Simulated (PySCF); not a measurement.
## La(CH3)3 at several levels of theory

Computed with PySCF 2.14.0 (density fitting, no spin-orbit coupling) at the geometry relaxed with B3LYP:

```xyz
13
La(CH3)3 (singlet)
La    0.0000    0.0000   -0.9489
C     2.3086    0.0038    0.0329
H     3.1060    0.2129   -0.7107
H     2.4066    0.7781    0.8197
H     2.5640   -0.9652    0.5063
C    -1.1576    1.9974    0.0329
H    -1.7374    2.5835   -0.7107
H    -1.8771    1.6951    0.8197
H    -0.4461    2.7030    0.5063
C    -1.1510   -2.0012    0.0329
H    -1.3687   -2.7963   -0.7107
H    -0.5295   -2.4732    0.8197
H    -2.1178   -1.7379    0.5063
```

```csv
level,basis,state,HOMO (eV),gap (eV),charge on La1 (e),population of f-type functions on La1 (polarisation alone where 4f lies in the core),dipole about the centre of mass (D),largest force component (eV/Å)
B3LYP,"La lcecp-1-SVP with ECP46, C def2-SVP, H def2-SVP",singlet,-5.82,3.93,1.09,0.04,4.89,0.01
M06-L,the same,singlet,-4.96,3.41,1.33,0.03,5.23,0.17
revPBE,the same,singlet,-4.83,2.70,1.01,0.04,4.52,0.24
PBE,the same,singlet,-4.87,2.69,0.97,0.03,4.43,0.30
r2SCAN,the same,singlet,-5.08,3.30,1.14,0.04,4.83,0.17
B3LYP,"La lcecp-1-TZVP with ECP46, C def2-TZVP, H def2-TZVP",singlet,-5.94,3.97,1.55,0.05,5.16,0.37
```

In the lcecp rows the 4f levels are missing from HOMO and gap, and the state counts the valence alone.

Charges are Mulliken's, which hang on the basis. The relaxation used the grid (50, 194), these runs (75, 302) or, all-electron (x2c bases, spin-free X2C Hamiltonian), (99, 590).

(1) What does B3LYP with La x2c-SVPall, C x2c-SVPall, H x2c-SVPall give here?

Results:

(1) state singlet, HOMO (eV) -5.83, gap (eV) 3.94, charge on La1 (e) 0.94, population of f-type functions on La1 (polarisation alone where 4f lies in the core) 0.10, dipole about the centre of mass (D) 4.90, largest force component (eV/Å) 0.32. Time: 38 s on 2 threads of AMD EPYC 9R45 96-Core Processor (Zen 5), on a shared host, from free ions and atoms.
